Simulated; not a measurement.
Reactions of FGeH6NOSi, SMILES `O[SiH](F)[NH][GeH3]`.

Program: an electronic-structure code. Geometries: PBE0-D4/def2-TZVP. ΔE: electronic, gas phase. CCSD(T)/CBS is the MP2 limit (def2-TZVPP, def2-QZVPP) plus CCSD(T) − MP2 in def2-TZVPP, frozen cores. This one scheme is used for every species, atoms too. Open shells (•) are unrestricted, without spin–orbit coupling. Spin–orbit coupling would lower the free atoms: a little for F, O, Si; clearly for Ge. def2 core potentials past Kr. Bonds to Br, Ge, Te are less sure, by a few kJ/mol each and by 10 to 20 or more in all where they break to atoms, as the def2 sets lack core-valence functions. Scalar relativity is left out up to krypton. Each species was taken in one conformer, which may not be the lowest.

Question: Order these by ΔE at CCSD(T)/CBS, lowest first. (Estimate.)
A. `O[SiH](F)[NH][GeH3]` + `C=CBr` → `C=[C]([GeH3])Br` + `N[SiH](O)F`
B. `O[SiH](F)[NH][GeH3]` → `[NH][GeH3]`• + `O[SiH]F`•
C. `O[SiH](F)[NH][GeH3]` + `NC(=O)S` → `N[SiH](O)F` + `O=C(S)[NH][GeH3]`
D. `O[SiH](F)[NH][GeH3]` + `[NH2][GeH2][F]` → `[F][GeH2][NH][GeH3]` + `N[SiH](O)F`
E. `O[SiH](F)[NH][GeH3]` → F• + Ge• + 6 H• + N• + O• + Si•
F. `O[SiH](F)[NH][GeH3]` + H₂O → `O[SiH](O)[NH][GeH3]` + H–F
G. `O[SiH](F)[NH][GeH3]` + HBr → `[GeH3][Br]` + `N[SiH](O)F`
H. `O[SiH](F)[NH][GeH3]` + H₂Te → `O[SiH](F)[TeH]` + `[NH2][GeH3]`

Answer: G (-69.4 kJ/mol), C (-18.6 kJ/mol), D (-0.4 kJ/mol), A (+13.8 kJ/mol), H (+29.6 kJ/mol), F (+45.1 kJ/mol), B (+520.5 kJ/mol), E (+3840.2 kJ/mol).

Largest T1 diagnostic: 0.015, for `NC(=O)S`.

Wall times of runs on species here (2 to 12 atoms): PBE0-D4/def2-TZVPP single point (18 runs), 0.15 to 6 s each on 2 to 4 threads, plus one NVIDIA H100 GPU for one of the runs; PBE0-D4/def2-TZVP vibrational analysis (16 runs), 0.8 s to 3.6 min each on 2 to 4 threads, plus one NVIDIA H100 GPU for 2 of the runs. They ran on various AMD EPYC and Arm Neoverse processors (where recorded). Some hosts and some GPUs were shared with other jobs. The program was a development build.
